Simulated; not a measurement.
beryllium atom (Be), singlet.

The input:
Input:
```yaml
crystal:
  periodic: [false, false, false]
  atoms:
    - {symbol: Be, position_ang: [0.00000000, 0.00000000, 0.00000000]}
basis:
  gaussian:
    orbitals: def2-SVPD
hamiltonian:
  xc: revpbe
```

Q: What is the computed total energy (REVPBE/def2-SVPD)?

A: -14.6462 Eh

Q: Estimate the number of basis functions that REVPBE/def2-SVPD returns for this input.

A: 12
